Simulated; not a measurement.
Reactions of `O[SiH2][SiH2][GeH3]`.

Program: an electronic-structure code. Geometries: PBE0-D4/def2-TZVP. ΔE: electronic, gas phase. CBS: MP2 limit from def2 TZ/QZ plus the TZ coupled-cluster correction, frozen cores. This one scheme is used for every species. Functionals use def2-TZVPP. No spin–orbit coupling; open shells (•) take unrestricted orbitals. For Ga, Ge, Se outer-core shells are correlated without core-valence functions, which leaves a few kJ/mol of doubt a bond. Scalar relativity is left out up to krypton. Each species was taken in one conformer, which may not be the lowest.

```
                                                                       reaction  ωB97X-V (kJ/mol)
                           `O[SiH2][SiH2][GeH3]` → `[GeH3]`• + `O[SiH2][SiH2]`•               322
`O[SiH2][SiH2][GeH3]` + `S[SiH](Cl)Cl` → `O[SiH2]S[SiH](Cl)Cl` + `[SiH3][GeH3]`               -79
              `O[SiH2][SiH2][GeH3]` + `CC=S` → `CC(=S)[SiH2]O` + `[SiH3][GeH3]`                -9
                             `O[SiH2][SiH2][GeH3]` → `O[SiH2][GeH3]` + `[SiH2]`               255
                           `O[SiH2][SiH2][GeH3]` → `[SiH2][GeH3]`• + `O[SiH2]`•               332
   `O[SiH2][SiH2][GeH3]` + `[NH2][GaH2]` → `[GaH2][NH][SiH2][SiH2][GeH3]` + H₂O                30
`O[SiH2][SiH2][GeH3]` + `[SiH3][GeH3]` → `[SiH3][GeH2][SiH2][SiH2][GeH3]` + H₂O                51
   `O[SiH2][SiH2][GeH3]` + `[GeH3][SeH]` → `[GeH3][Se][GeH3]` + `O[SiH2][SiH3]`               -36
        `O[SiH2][SiH2][GeH3]` + `CC(O)=S` → `CC(=S)[O][GeH3]` + `O[SiH2][SiH3]`                28
                        `O[SiH2][SiH2][GeH3]` + H₂ → `[SiH3][SiH2][GeH3]` + H₂O                57
```

Give the CCSD(T)/CBS values in the same order. (Best estimate.)

The program gave: 322, -82, -11, 244, 330, 20, 41, -37, 29, 56 kJ/mol.

Largest T1 diagnostic: 0.017, for `CC(O)=S`.

Wall-clock times of runs on species here (2 to 17 atoms): PBE0-D4/def2-TZVPP single point (23 runs), 0.05 to 17 s each on 2 to 4 threads, plus one NVIDIA H100 GPU for 3 of the runs; PBE0-D4/def2-TZVP vibrational analysis (20 runs), 0.15 s to 4.2 min each on 2 to 4 threads, plus one NVIDIA H100 GPU for one of the runs. They ran on various AMD EPYC, Arm Neoverse and Intel Xeon processors (where recorded). Some hosts and some GPUs were shared, and the program was a development build.
